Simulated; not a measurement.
Gas-phase electronic energies from the program, PBE0-D4/def2-TZVP geometries. CBS: MP2 limit from def2 TZ/QZ plus the TZ coupled-cluster correction, frozen cores. Functionals use def2-TZVPP. B3LYP here is the variant with VWN-RPA as its local correlation; programs differ in this. One conformer a species, not always the lowest.

`CO[Si](O)(F)F` + `BC([SiH3])[SiH2]F` → `B[Si](O)(F)OC` + `F[SiH2]C(F)[SiH3]`  (redistribution)

| level | ΔE (kcal/mol) | difference from CCSD(T)/CBS |
| --- | --- | --- |
| PBE-D4 | 78.2 | -7.3 |
| r2SCAN-D4 | 84.5 | -1.0 |
| PBE0-D4 | 82.2 | -3.3 |
| B3LYP-D4 | 80.4 | -5.1 |
| ωB97X-V | 80.7 | -4.8 |
| ωB97M-V | 84.0 | -1.5 |
| B2PLYP | 83.1 | -2.4 |
| PBE | 77.6 | -7.9 |
| r2SCAN | 84.4 | -1.1 |
| PBE0 | 81.7 | -3.8 |
| B3LYP | 79.3 | -6.2 |
| HF/def2-TZVPP | 83.7 | -1.8 |
| MP2/def2-TZVPP | 89.7 | 4.2 |
| SCS-MP2/def2-TZVPP | 86.4 | 0.9 |
| CCSD/def2-TZVPP | 84.9 | -0.6 |
| CCSD(T)/def2-TZVPP | 85.0 | -0.5 |
| HF/def2-QZVPP | 84.5 | -1.0 |
| MP2/def2-QZVPP | 90.3 | 4.8 |
| SCS-MP2/def2-QZVPP | 87.0 | 1.5 |
| HF/CBS(def2) | 84.6 | -0.9 |
| MP2/CBS(def2) | 90.3 | 4.8 |
| CCSD/CBS(def2) | 85.5 | 0.0 |
| CCSD(T)/CBS | 85.5 | 0 |

Largest T1 diagnostic among the species: 0.012.

The D4 term adds +1.1 kcal/mol with B3LYP and +0.5 kcal/mol with PBE0; it sums over pairs of atoms, weighted by their polarisabilities, and B3LYP, whose exchange is more repulsive, gets the larger term. From PBE to PBE0 (25 % exact exchange), in def2-TZVPP and without D4, ΔE moves by +4.1 kcal/mol. In def2-TZVPP, CCSD(T) changes the Hartree–Fock value by +1.3 kcal/mol (the triples alone add +0.0 kcal/mol) and MP2 changes it by +6.1 kcal/mol.

CCSD(T)/CBS has its own doubt, a few kJ/mol and more with outer-core shells, so smaller differences from it don't rank the levels.

Wall times of runs on species here (10 to 13 atoms): PBE-D4/def2-TZVPP single point (4 runs), 2 to 3.7 s each; B3LYP-D4/def2-TZVPP single point (4 runs), 3.4 to 7.5 s each; wB97X-V/def2-TZVPP single point (4 runs), 6 to 11 s each; wB97M-V/def2-TZVPP single point (4 runs), 9 to 16 s each; PBE0-D4/def2-TZVP relaxation (4 runs), 26 to 75 s each; CCSD(T)/def2-TZVPP single point (4 runs), 3.2 to 5.5 min each. They ran on 4 threads of Arm Neoverse V1 or Arm Neoverse V2. The hosts were shared, and the program was a development build.
